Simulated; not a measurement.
Program: an electronic-structure code. Geometries: PBE0-D4/def2-TZVP. ΔE: electronic, gas phase. CBS: MP2 limit from def2 TZ/QZ plus the TZ coupled-cluster correction, frozen cores. This one scheme is used for every species.

Consider the formal exchange of groups at a B–C bond: `BC1C=CN1` + `CBF` → `BB(C)F` + `C1=CNC1`.

| species | CCSD(T)/CBS(def2) energy (Eh) |
| --- | --- |
| `BC1C=CN1` | -197.17235 |
| `CBF` | -165.10297 |
| `BB(C)F` | -190.46407 |
| `C1=CNC1` | -171.78957 |

Question: Work out ΔE.

Answer: ΔE = (-190.46407) + (-171.78957) − (-197.17235) − (-165.10297) = 0.02168 Eh = +0.59 eV.

Largest T1 diagnostic among the species: 0.015.

From PBE to PBE0 (25 % exact exchange), in def2-TZVPP and without D4, ΔE moves by −0.06 eV. At CCSD(T), def2-SVP lies +0.07 eV from the extrapolated value and def2-TZVPP +0.01 eV. In def2-TZVPP, CCSD(T) changes the Hartree–Fock value by +0.40 eV (the triples alone add +0.10 eV) and MP2 changes it by +0.59 eV.

Wall-clock times of runs on species here: PBE0-D4/def2-TZVP vibrational analysis (4 runs), 48 s to 2.8 min each. They ran on 2 threads of various AMD EPYC, Arm Neoverse and Intel Xeon processors. Shared hosts; development build.
